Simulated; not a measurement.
Reactions of CH₆InNTe, SMILES `[CH3][In]([NH2])[TeH]`.

Isolated molecules relaxed with PBE0-D4/def2-TZVP; ΔE leaves out vibrations. CCSD(T)/CBS is the MP2 limit (def2-TZVPP, def2-QZVPP) plus CCSD(T) − MP2 in def2-TZVPP, frozen cores. This one scheme is used for every species, atoms too. DFT in def2-TZVPP. B3LYP here is the variant with VWN-RPA as its local correlation; programs differ in this. No spin–orbit coupling; open shells (•) take unrestricted orbitals. Spin–orbit coupling would lower the free atoms: a little for C; strongly for In, Te. def2 core potentials past Kr. For Br, In, Te outer-core shells are correlated without core-valence functions, so the limit isn't a true one: a few kJ/mol of doubt a bond, and 10 to 20 or more in all where bonds break to atoms. Scalar relativity is left out up to krypton. Each species was taken in one conformer, which may not be the lowest.

```
                                                                reaction  CCSD(T)/CBS(def2) (eV)
          `[CH3][In]([NH2])[TeH]` + NH₃ → `[CH3][In]([NH2])[NH2]` + H₂Te                    1.32
             `[CH3][In]([NH2])[TeH]` + H–F → `[CH3][In]([F])[TeH]` + NH₃                   -0.59
`[CH3][In]([NH2])[TeH]` + `O[SiH3]` → `[CH3][In]([NH2])[O][SiH3]` + H₂Te                    0.74
           `[CH3][In]([NH2])[TeH]` + H₂O → `[CH3][In]([NH2])[OH]` + H₂Te                    1.06
           `[CH3][In]([NH2])[TeH]` + HCl → `[CH3][In]([NH2])[Cl]` + H₂Te                    0.04
           `[CH3][In]([NH2])[TeH]` + HBr → `[CH3][In]([NH2])[Br]` + H₂Te                       ?
                    `[CH3][In]([NH2])[TeH]` → C• + 6 H• + In• + N• + Te•                       ?
         `[CH3][In]([NH2])[TeH]` + CH₃OH → `C[O][In]([CH3])[NH2]` + H₂Te                    1.07
```

(1) Fill in the missing values. (An estimate is asked.)

Largest T1 diagnostic: 0.015, for In•.

Answers

(1) The calculation gave: `[CH3][In]([NH2])[TeH]` + HBr → `[CH3][In]([NH2])[Br]` + H₂Te: -0.16 eV; `[CH3][In]([NH2])[TeH]` → C• + 6 H• + In• + N• + Te•: +31.78 eV.

Wall-clock times of runs on species here (2 to 13 atoms): PBE0-D4/def2-TZVPP single point (16 runs), 0.15 to 9 s each on 2 to 4 threads, plus one NVIDIA H100 GPU for 2 of the runs; PBE0-D4/def2-TZVP vibrational analysis (16 runs), 0.8 s to 3.9 min each on 2 to 4 threads, plus one NVIDIA H100 GPU for 3 of the runs. They ran on various AMD EPYC, Arm Neoverse and Intel Xeon processors (where recorded). Some hosts and some GPUs were shared, and the program was a development build.
